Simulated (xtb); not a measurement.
Harmonic IR lines of one isomer of C$_{3}$H$_{8}$Si, unscaled. Level of theory: GFN2-xTB run with xtb.

wavenumber (cm⁻¹): 507 (w), 532 (w), 774 (w), 788 (vs), 805 (m), 1057 (vw), 1182 (w), 1709 (w), 2256 (vs), 2275 (m), 2965 (w), 2984 (w), 3047 (w), 3095 (vw), 3122 (w)

Task: Name which structure gives these lines.
A) `C=CC[SiH3]`
B) `C/C=C/[SiH3]`
C) `CCC=[SiH2]`
D) `C[C@@H]1C[SiH2]1`

Result: A, `C=CC[SiH3]`
